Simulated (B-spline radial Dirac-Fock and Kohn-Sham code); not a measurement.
**Compton profile of U⁴⁹⁺**

System: uranium as U⁴⁹⁺, [Kr] 4d7.

Calculated with a B-spline atomic structure program, using the impulse approximation on Dirac-Fock densities. pz is in atomic units of momentum; subshell profiles are per electron, for a selection of subshells; open shells are spread over both j values by their weights.

```
 pz   J total   J 2s1/2   J 2p1/2   J 4p3/2   J 4d5/2
  3     1.565    0.0259    0.0128    0.0642    0.0512
  4     1.462    0.0254    0.0128    0.0564    0.0501
  5     1.336    0.0247    0.0128    0.0455    0.0474
  7     1.058    0.0230    0.0127    0.0229    0.0365
 10    0.7227    0.0199    0.0126   0.00773    0.0159
 15    0.4367    0.0139    0.0120   0.00607   0.00335
 20    0.2794   0.00869    0.0110   0.00244   0.00294
 30    0.1211   0.00264   0.00788  0.000487   0.00124
 40   0.05933  0.000894   0.00493  0.000425  0.000325
 60   0.01964  0.000633   0.00166  0.000128  2.44e-05
100  0.004639  0.000335  0.000226  9.25e-06    < 1e-6
```

**Question.** What is the peak value J(0), and which subshell contributes most to it?

**Answer.** J(0) = 1.697. The 4p3/2 subshell gives the largest part, 16 %.

Mean momentum ⟨p⟩ by subshell (a.u.): 1s1/2 111, 2s1/2 39.6, 2p1/2 51.3, 2p3/2 41.3, 3s1/2 19.9, 3p1/2 23.6, 3p3/2 20.7, 3d3/2 24.7, 3d5/2 23.9, 4s1/2 11.8, 4p1/2 13.2, 4p3/2 12.2, 4d3/2 13.8, 4d5/2 13.4.
